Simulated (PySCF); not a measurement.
**Finite-field polarisability of C²⁺ (carbon, charge +2)**

[He] 2s2, closed-shell 1S. Calculation: PySCF 2.14, in aug-cc-pVTZ (5s4p3d2f, 46 functions); no relativity, point nucleus. Frozen: 1s2. Energy changes in a uniform field (μhartree):

```
axis  F (au)        HF       MP2      CCSD   CCSD(T)
   x  0.0067  -100.780   -95.394   -85.790   -85.790
   x  0.0134  -403.123  -381.591  -343.202  -343.202
```

Q: Derive α along x at CCSD(T) from the two fields.

A: With ΔE = −αF²/2 − γF⁴/24, α = −(16 ΔE(F) − ΔE(2F))/(6F²) = 3.822 bohr³.

Q: And the mean polarisability at each level?

A: HF 4.490, MP2 4.250, CCSD 3.822, CCSD(T) 3.822 bohr³.
